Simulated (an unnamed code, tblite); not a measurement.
Series SiH2X2: vertical IE (eV) at several levels, gas phase, relaxed structures; the unnamed code, xTB through tblite. Raw xTB energies of ions are shifted by several eV. A dash marks a value that wasn't run or was left out as unsound. The structures are stationary points that may keep the symmetry of their start. Remarks come from the PBE and PBE0 runs and from stability tests at other levels; not every state was tested. HOMO above LUMO (over both spins in singlets and doublets, within one spin in higher multiplets; at PBE or PBE0), or a gap under 0.15 eV within one spin, warns that the state may not be the lowest or that an electron is smeared out.

```json
{"species": "SiBr2H2 (SiH2Br2)", "state": "singlet to doublet", "geometry": "PBE-D4/def2-TZVP", "GFN2-xTB": "14.97", "PBE-D4/def2-TZVP": "10.19", "r2SCAN-D4/def2-TZVP": "10.45", "PBE0-D4/def2-TZVP": "10.65", "remarks": "gap within one spin near zero at PBE or PBE0 (+1 doublet)"}
{"species": "SiCl2H2 (SiH2Cl2)", "state": "singlet to doublet", "geometry": "PBE-D4/def2-TZVP", "GFN2-xTB": "14.64", "PBE-D4/def2-TZVP": "10.79", "r2SCAN-D4/def2-TZVP": "11.04", "PBE0-D4/def2-TZVP": "11.29", "remarks": "–"}
{"species": "Si(OH)2H2 (SiO2H4)", "state": "singlet to doublet", "geometry": "PBE-D4/def2-TZVP", "GFN2-xTB": "14.64", "PBE-D4/def2-TZVP": "10.80", "r2SCAN-D4/def2-TZVP": "11.02", "PBE0-D4/def2-TZVP": "11.30", "remarks": "–"}
{"species": "Si(SH)2H2 (SiH4S2)", "state": "singlet to doublet", "geometry": "r2SCAN-D4/def2-TZVP", "GFN2-xTB": "13.69", "PBE-D4/def2-TZVP": "9.20", "r2SCAN-D4/def2-TZVP": "9.35", "PBE0-D4/def2-TZVP": "9.51", "remarks": "–"}
{"species": "Si(CCH)2H2 (C4H4Si)", "state": "singlet to doublet", "geometry": "PBE0-D4/def2-SVP", "GFN2-xTB": "13.90", "PBE-D4/def2-TZVP": "9.74", "r2SCAN-D4/def2-TZVP": "9.85", "PBE0-D4/def2-TZVP": "10.12", "remarks": "–"}
{"species": "Si(NH2)2H2 (SiN2H6)", "state": "singlet to doublet", "geometry": "PBE-D4/def2-TZVP", "GFN2-xTB": "13.37", "PBE-D4/def2-TZVP": "9.00", "r2SCAN-D4/def2-TZVP": "9.15", "PBE0-D4/def2-TZVP": "9.39", "remarks": "–"}
{"species": "Si(GeH3)2H2 (SiGe2H8)", "state": "singlet to doublet", "geometry": "PBE0-D4/def2-SVP", "GFN2-xTB": "12.76", "PBE-D4/def2-TZVP": "9.56", "r2SCAN-D4/def2-TZVP": "9.67", "PBE0-D4/def2-TZVP": "9.75", "remarks": "–"}
{"species": "Si(OMe)2H2 (C2H8O2Si)", "state": "singlet to doublet", "geometry": "PBE0-D4/def2-SVP", "GFN2-xTB": "14.04", "PBE-D4/def2-TZVP": "9.69", "r2SCAN-D4/def2-TZVP": "–", "PBE0-D4/def2-TZVP": "10.20", "remarks": "–"}
{"species": "Si(OAc)2H2 (C4H8O4Si)", "state": "singlet to doublet", "geometry": "r2SCAN-D4/def2-SVP", "GFN2-xTB": "14.35", "PBE-D4/def2-TZVP": "9.40", "r2SCAN-D4/def2-TZVP": "–", "PBE0-D4/def2-TZVP": "10.07", "remarks": "gap within one spin near zero at PBE or PBE0 (+1 doublet)"}
```

(1) Estimate the rows for SiF2H2 (SiH2F2) (singlet to doublet, r2SCAN-D4/def2-TZVP geometry); Si(CN)2H2 (C2H2N2Si) (singlet to doublet, r2SCAN-D4/def2-SVP geometry); Si(SiH3)2H2 (Si3H8) (singlet to doublet, PBE0-D4/def2-SVP geometry); SiMe2H2 (C2H8Si) (singlet to doublet, PBE-D4/def2-TZVP geometry).

(1) 
```
             species               state             geometry  GFN2-xTB  PBE-D4/def2-TZVP  r2SCAN-D4/def2-TZVP  PBE0-D4/def2-TZVP                                                    remarks
     SiF2H2 (SiH2F2)  singlet to doublet  r2SCAN-D4/def2-TZVP     15.84             12.15                12.39              12.63                                                          –
Si(CN)2H2 (C2H2N2Si)  singlet to doublet   r2SCAN-D4/def2-SVP     14.98             11.87                12.04              12.33  gap within one spin near zero at PBE or PBE0 (+1 doublet)
 Si(SiH3)2H2 (Si3H8)  singlet to doublet     PBE0-D4/def2-SVP     12.07              9.68                 9.77               9.86                                                          –
    SiMe2H2 (C2H8Si)  singlet to doublet     PBE-D4/def2-TZVP     13.93             10.62                10.75              10.93  gap within one spin near zero at PBE or PBE0 (+1 doublet)
```

Over the 11 species that have every level, the mean is 14.07 at GFN2-xTB, 10.33 at PBE-D4/def2-TZVP, 10.50 at r2SCAN-D4/def2-TZVP, 10.71 at PBE0-D4/def2-TZVP.

Time and hardware: 176 timed runs behind this (inputs of 5 to 17 atoms), on 1 to 4 threads of various AMD EPYC, Arm Neoverse and Intel Xeon processors. Among them: PBE-D4/def2-TZVP single point in the unnamed code (39 runs, 5 to 17 atoms), 0.4 to 39 s each on 2 to 4 threads; r2SCAN-D4/def2-TZVP single point in the unnamed code (37 runs, 5 to 17 atoms), 0.7 to 35 s each on 2 to 4 threads; PBE0-D4/def2-TZVP single point in the unnamed code (39 runs, 5 to 17 atoms), 0.65 to 46 s each on 2 to 4 threads; PBE0-D4/def2-SVP relaxation in the unnamed code (4 runs, 9 to 13 atoms), 8 s to 4.7 min each on 2 to 4 threads; r2SCAN-D4/def2-SVP relaxation in the unnamed code (2 runs, 7 to 17 atoms), 6.5 to 34 s each on 4 threads. Each time covers all that its run computed. The hosts were shared, and the unnamed code was a development build.
